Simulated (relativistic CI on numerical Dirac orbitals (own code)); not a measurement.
## Energy levels of Ra LXXXVII

These numbers are calculated, not measured: Dirac-Coulomb-Breit CI, KLI orbitals optimised for each configuration, a model potential for QED, unscaled Slater integrals (own radial code, finite nucleus).

CI space: 1s2, 1s 2s, 1s 2p, 1s 3s, 1s 3p, 1s 3d, 1s 4s, 1s 4p, 1s 4d, 1s 4f, 1s 5s, 1s 5p, 1s 5d, 1s 5f, 1s 5g, 1s 6s, 1s 6p, 1s 6d, 2s2. Levels of other configurations are missing.

```csv
No.,Configuration,Term,J,E (Ry),%,Next component (%),jj configuration (%)
1,1s2,1S,0,0.00,100,,closed (100)
2,1s 2s,3S,1,6373.47,100,,1s 2s (100)
3,1s 2p,3P°,1,6383.86,67,33 1P°,1s 2p1/2 (100)
4,1s 2s,1S,0,6390.23,100,,1s 2s (100)
5,1s 2p,3P°,0,6390.47,100,,1s 2p1/2 (100)
6,1s 2p,3P°,2,6643.07,100,,1s 2p3/2 (100)
7,1s 2p,1P°,1,6647.57,67,33 3P°,1s 2p3/2 (100)
8,1s 3s,3S,1,7636.46,100,,1s 3s (100)
9,1s 3p,3P°,1,7639.13,67,33 1P°,1s 3p1/2 (100)
10,1s 3p,3P°,0,7640.82,100,,1s 3p1/2 (100)
11,1s 3s,1S,0,7640.90,100,,1s 3s (100)
12,1s 3p,3P°,2,7716.42,100,,1s 3p3/2 (100)
13,1s 3d,3D,2,7717.08,60,40 1D,1s 3d3/2 (100)
14,1s 3d,3D,1,7717.62,100,,1s 3d3/2 (100)
15,1s 3p,1P°,1,7717.82,67,33 3P°,1s 3p3/2 (100)
16,1s 3d,3D,3,7737.43,100,,1s 3d5/2 (100)
17,1s 3d,1D,2,7737.77,60,40 3D,1s 3d5/2 (100)
18,1s 4s,3S,1,8065.70,100,,1s 4s (100)
19,1s 4p,3P°,1,8066.75,67,33 1P°,1s 4p1/2 (100)
20,1s 4p,3P°,0,8067.42,100,,1s 4p1/2 (100)
21,1s 4s,1S,0,8067.48,100,,1s 4s (100)
22,1s 4p,3P°,2,8099.00,100,,1s 4p3/2 (100)
23,1s 4d,3D,2,8099.29,60,40 1D,1s 4d3/2 (100)
24,1s 4d,3D,1,8099.51,100,,1s 4d3/2 (100)
25,1s 4p,1P°,1,8099.59,67,33 3P°,1s 4p3/2 (100)
26,1s 4d,3D,3,8107.94,100,,1s 4d5/2 (100)
27,1s 4f,3F°,3,8107.95,57,43 1F°,1s 4f5/2 (100)
28,1s 4f,3F°,2,8108.05,100,,1s 4f5/2 (100)
29,1s 4d,1D,2,8108.09,60,40 3D,1s 4d5/2 (100)
30,1s 4f,3F°,4,8112.07,100,,1s 4f7/2 (100)
31,1s 4f,1F°,3,8112.14,57,43 3F°,1s 4f7/2 (100)
32,1s 5s,3S,1,8259.38,100,,1s 5s (100)
33,1s 5p,3P°,1,8259.90,67,33 1P°,1s 5p1/2 (100)
34,1s 5p,3P°,0,8260.23,100,,1s 5p1/2 (100)
35,1s 5s,1S,0,8260.27,100,,1s 5s (100)
36,1s 5p,3P°,2,8276.22,100,,1s 5p3/2 (100)
37,1s 5d,3D,2,8276.37,60,40 1D,1s 5d3/2 (100)
38,1s 5d,3D,1,8276.49,100,,1s 5d3/2 (100)
39,1s 5p,1P°,1,8276.53,67,33 3P°,1s 5p3/2 (100)
40,1s 5d,3D,3,8280.81,100,,1s 5d5/2 (100)
41,1s 5f,3F°,3,8280.81,57,43 1F°,1s 5f5/2 (100)
42,1s 5f,3F°,2,8280.86,100,,1s 5f5/2 (100)
43,1s 5d,1D,2,8280.88,60,40 3D,1s 5d5/2 (100)
44,1s 5g,3G,4,8282.93,55,45 1G,1s 5g7/2 (100)
45,1s 5f,3F°,4,8282.93,100,,1s 5f7/2 (100)
```

Energies count from the lowest computed level; ° marks odd parity. Filled j subshells are mostly left out of the jj labels.

The mean weight of the leading LS term, summed over parents, in these 45 levels is 85 %, and that of the leading jj configuration (from the same eigenvectors) 100 %, so jj coupling describes them better and the LS labels are nominal.

At this charge energies of transitions that change n are usually good to better than 1 %, and those within a shell (Δn = 0) to a few per cent.

LS names give the leading component of a level, which can be under half, so a name can repeat, a term be missing and a line seem to break the LS rules.

Run time: a run of the calculation behind this took 2.4 s of wall time on one thread (processor not recorded).
